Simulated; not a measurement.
Ionisation ladder of curium, from Cm LXXXIX to Cm XCVI. Each ion is in the ground configuration listed by NIST, and IE = E(next ion) - E(this ion), with E = 0 for the bare nucleus. Calculated with a radial shooting solver on a logarithmic mesh with Libxc functionals: scalar-relativistic Kohn-Sham, PBEsol, spin-polarised, spherical densities, finite nucleus; open shells are filled with parallel spins first (spin-orbit coupling, left out, can overturn this in heavy ions); Fermi nuclear charge, rms radius 5.8153 fm.

species,configuration,E (hartree),"IE, Delta-SCF (eV)",-e(HOMO) (eV),HOMO,<r> HOMO (bohr),"IE, NIST (eV)",kind,error (eV)
Cm LXXXIX,[He] 2s2 2p4,-17835.7877,29872,29668,2p down,0.0493,28700,theory,+1172.2
Cm XC,[He] 2s2 2p3,-16738.0049,30473,30253,2p up,0.0490,29100,theory,+1372.7
Cm XCI,[He] 2s2 2p2,-15618.1526,30937,30719,2p up,0.0488,34600,theory,-3662.9
Cm XCII,[He] 2s2 2p1,-14481.2351,31392,31179,2p up,0.0486,35200,theory,-3807.9
Cm XCIII,[He] 2s2,-13327.5980,36109,35931,2s,0.0520,36000,theory,+109.2
Cm XCIV,[He] 2s1,-12000.6109,36594,36410,2s up,0.0518,36493,theory,+100.6
Cm XCV,[He],-10655.8193,143949,143204,1s,0.0127,143311,theory,+638.3
Cm XCVI,1s1,-5365.7818,146010,145258,1s up,0.0127,145740,theory,+270.3

Reference values: NIST Atomic Spectra Database (exp. = measured, semi-emp. = semi-empirical, theory = theoretical value adopted there). Errors are taken from the NIST values before rounding. The ionisation energy per charge of the ion left behind rises most, in proportion, at Cm XCV ([He]), from 389.29 to 1515.3 eV. Open shells are spherical and high-spin; term and fine-structure splittings are not resolved. Spin-orbit splitting is averaged out at the scalar-relativistic level.

Run times: 8 timed runs behind this took 0.03 to 0.08 s of wall time each (median 0.07 s), on one thread (processor not recorded).
